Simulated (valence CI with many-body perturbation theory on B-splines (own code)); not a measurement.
## Hyperfine factors and g values of Mc¹⁰⁹⁺

Computed by configuration interaction combined with many-body perturbation theory (CI+MBPT): four valence electrons over a frozen Dirac-Fock core [He], a basis of 11 s, 11 p, 9 d, 7 f, 5 g, 2 h, 1 i functions for each j, with the one-electron correlation potential Σ1, the two-electron term Σ2, the three-electron term Σ3, Breit, model QED; selected CI, second order for the rest (own B-spline code, finite nucleus).

No measured spectrum was set against this ion. As an estimate, large intervals hold to a few tenths of a per cent, small ones and those within an open d or f shell to about a per cent. Among the levels kept, up to 310 cm⁻¹ of a level comes from second order outside the variational space, and about a tenth of that is noise between levels of different J, which matters for small intervals. The start configuration was taken from a lighter ion of the sequence.

A/g_I is the dipole constant over the nuclear g factor μ/I (μ in nuclear magnetons, uniformly magnetised nucleus), B/Q the quadrupole constant per barn. Both hold the static response of the core; the bare values leave it out. Large factors of s and p1/2 electrons are usually good to 5 to 10 %; those of open d and f shells near neutrality can be off by tens of per cent, and small factors of p3/2, d and f electrons come from cancelling terms and can be off by a factor of two or in sign, in half-filled shells by more. B is blank for J = 1/2, where it vanishes, and for nearly pure S terms. Energies count from the lowest level. Levels with J = 0 are left out.

Levels are named by their leading jj configuration (3d3/2^4 stands for four electrons in 3d with j = 3/2), which in mixed levels can hold well under half, so a name can repeat and another be missing. Letters in brackets count levels of one name in rising energy.

| Level | E (eV) | g | A/g_I (MHz) | A/g_I bare | B/Q (MHz/b) | B/Q bare |
| --- | --- | --- | --- | --- | --- | --- |
| (2s^2 2p1/2 2p3/2) J=1 | 13076 | 1.424 | -3.06e+07 | -3.05e+07 | 4130000 | 4140000 |
| (2s^2 2p1/2 2p3/2) J=2 | 13082 | 1.061 | 3.80e+07 | 3.80e+07 | 8120000 | 8130000 |
| (2s 2p1/2^2 2p3/2) J=2 | 13584 | 1.401 | 8.29e+07 | 8.22e+07 | 8160000 | 8170000 |
| (2s 2p1/2^2 2p3/2) J=1 | 13759 | 1.085 | -7.57e+07 | -7.47e+07 | 4320000 | 4330000 |
| (2s^2 2p3/2^2) J=2 | 26316 | 1.240 | 3720000 | 3790000 | 151000 | 151000 |
| (2s 2p1/2 2p3/2^2) J=2 [a] | 26655 | 1.497 | 5.10e+07 | 5.05e+07 | 481000 | 482000 |
| (2s 2p1/2 2p3/2^2) J=3 | 26686 | 1.222 | 7.98e+07 | 7.93e+07 | -7180 | -7240 |
| (2s 2p1/2 2p3/2^2) J=2 [b] | 26891 | 0.977 | -5690000 | -5220000 | -327000 | -327000 |
| (2s 2p1/2 2p3/2^2) J=1 [a] | 26896 | 1.241 | -4910000 | -4710000 | -5020000 | -5030000 |
| (2s 2p1/2 2p3/2^2) J=1 [b] | 26898 | 1.214 | 1.26e+08 | 1.26e+08 | 4620000 | 4630000 |
| (2p1/2^2 2p3/2^2) J=2 | 27436 | 1.243 | 3510000 | 3700000 | 147000 | 147000 |
| (2s^2 2p1/2 3s) J=1 | 33144 | 1.227 | 1.17e+08 | 1.17e+08 | -35000 | -35000 |
| (2s^2 2p1/2 3p1/2) J=1 | 33269 | 0.559 | 9.28e+07 | 9.27e+07 | -8710 | -8720 |
| (2s 2p1/2^2 3s) J=1 | 33624 | 1.904 | 2.07e+08 | 2.05e+08 | 6180 | 6190 |
| (2s 2p1/2^2 3p1/2) J=1 | 33776 | 1.236 | 1.83e+08 | 1.81e+08 | -11000 | -11000 |
| (2s^2 2p1/2 3p3/2) J=2 | 37185 | 1.098 | 3.63e+07 | 3.63e+07 | 2800000 | 2800000 |
| (2s^2 2p1/2 3p3/2) J=1 | 37190 | 1.488 | -3.39e+07 | -3.38e+07 | 1410000 | 1410000 |
| (2s^2 2p1/2 3d3/2) J=2 | 37298 | 0.697 | 3.60e+07 | 3.59e+07 | 546000 | 548000 |
| (2s^2 2p1/2 3d3/2) J=1 | 37323 | 0.821 | -3.47e+07 | -3.47e+07 | 274000 | 275000 |
| (2s 2p1/2^2 3p3/2) J=2 | 37669 | 1.437 | 8.12e+07 | 8.05e+07 | 2790000 | 2800000 |
| (2s 2p1/2^2 3p3/2) J=1 | 37688 | 1.148 | -7.89e+07 | -7.81e+07 | 1420000 | 1430000 |
| (2s 2p1/2^2 3d3/2) J=2 | 37784 | 1.038 | 8.10e+07 | 8.02e+07 | 524000 | 526000 |
| (2s 2p1/2^2 3d3/2) J=1 | 37785 | 0.481 | -7.97e+07 | -7.90e+07 | 265000 | 265000 |
| (2s^2 2p1/2 3d5/2) J=3 | 38066 | 1.055 | 2.38e+07 | 2.38e+07 | 472000 | 474000 |
| (2s^2 2p1/2 3d5/2) J=2 | 38066 | 1.272 | -2.32e+07 | -2.32e+07 | 398000 | 399000 |
| (2s 2p1/2^2 3d5/2) J=3 | 38535 | 1.281 | 5.39e+07 | 5.34e+07 | 469000 | 470000 |
| (2s 2p1/2^2 3d5/2) J=2 | 38559 | 1.043 | -5.34e+07 | -5.29e+07 | 375000 | 377000 |
| (2s 2p3/2^3) J=2 | 40040 | 1.390 | 8.38e+07 | 8.31e+07 | -8390000 | -8400000 |
| (2s 2p3/2^3) J=1 | 40215 | 1.092 | -7.65e+07 | -7.56e+07 | -3970000 | -3970000 |
| (2p1/2 2p3/2^3) J=1 | 40624 | 1.424 | -3.12e+07 | -3.09e+07 | -4140000 | -4150000 |
| (2p1/2 2p3/2^3) J=2 | 40631 | 1.058 | 3.82e+07 | 3.83e+07 | -8430000 | -8440000 |

Time and hardware: the calculation behind this took 5.7 min (wall time) on one thread of Intel Xeon Platinum 8375C (Ice Lake). The host was shared with other jobs.
